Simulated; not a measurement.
Cartesian coordinates in Å:
```
C 1.361 -1.940 -0.199
C 1.022 -0.824 0.442
Si 0.325 0.645 -0.445
Si -1.833 1.183 0.284
Cl 1.509 2.305 -0.084
H 1.277 -2.027 -1.279
H 1.738 -2.815 0.323
H 1.130 -0.787 1.524
H 0.364 0.370 -1.906
H -2.313 2.414 -0.398
H -2.766 0.063 -0.016
H -1.814 1.414 1.753
```

The species carries charge 0 and has multiplicity 1.

**Question.** List the CAM-B3LYP/def2-TZVPP orbital energies in eV. (Estimate.)

**Answer.** The program gave: Occupied: -2764.16, -1801.81, -1800.88, -279.41, -279.01, -258.95, -197.99, -197.86, -197.86, -146.30, -145.51, -101.69, -101.60, -101.59, -100.83, -100.82, -100.82, -24.62, -23.44, -18.45, -17.22, -15.89, -14.51, -13.36, -12.24, -11.60, -11.49, -11.23, -11.14, -10.25, -9.78, -9.12. Lowest empty: 0.07, 1.09, 1.35, 1.88, 2.24, 2.50, 2.63, 2.98.
